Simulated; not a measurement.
Start from `BC(N)=O` and change one atom or group to get `BC(=O)CO`.

PBE0-D4/def2-TZVP geometries, multiplicity 1. Each molecule was computed in one conformer, which needn't be the lowest.

```csv
property,`BC(N)=O`
HOMO energy (PBE/def2-TZVPP) / eV,-6.77
HOMO energy (ωB97M-V/def2-TZVPP) / eV,-10.55
LUMO energy (PBE/def2-TZVPP) / eV,-1.14
HOMO energy (B3LYP/def2-TZVPP) / eV,-7.96
HOMO–LUMO gap (B3LYP/def2-TZVPP) / eV,7.70
size of the dipole moment (ωB97M-V/def2-TZVPP) / D,4.67
```

Question: What does the change do to each property? (Best estimate.)

Answer: The calculation gave: 
| property | `BC(=O)CO` | shift |
| --- | --- | --- |
| HOMO energy (PBE/def2-TZVPP) / eV | -5.14 | 1.63 |
| HOMO energy (ωB97M-V/def2-TZVPP) / eV | -8.98 | 1.57 |
| LUMO energy (PBE/def2-TZVPP) / eV | -1.84 | -0.70 |
| HOMO energy (B3LYP/def2-TZVPP) / eV | -6.42 | 1.54 |
| HOMO–LUMO gap (B3LYP/def2-TZVPP) / eV | 5.34 | -2.36 |
| size of the dipole moment (ωB97M-V/def2-TZVPP) / D | 4.98 | 0.31 |

With PBE0 the HOMO rises by 1.56 eV and the LUMO falls by 0.81 eV, so the gap narrows by about 2.37 eV. PBE moves the HOMO by 1.63 eV and ωB97M-V by 1.57 eV. The zero-point energy changes by 40.6 kJ/mol with +6 modes. Dipoles are sizes alone; their direction can turn.

B3LYP here is the variant with VWN-RPA as its local correlation; programs differ in this.

Positive LUMOs are unbound, so they and the gaps depend on the basis.

Wall-clock times of runs on species here (8 to 10 atoms): PBE0-D4/def2-TZVPP single point (2 runs), 0.85 to 3.9 s each; B97M-V/def2-TZVPP single point (2 runs), 2.3 to 15 s each; PBE0-D4/def2-TZVP relaxation (2 runs), 8 to 45 s each; PBE0-D4/def2-TZVP vibrational analysis (2 runs), 34 s to 3.2 min each. They ran on 2 threads of AMD EPYC 9R45 or Arm Neoverse V1. The hosts were shared, and the program was a development build.
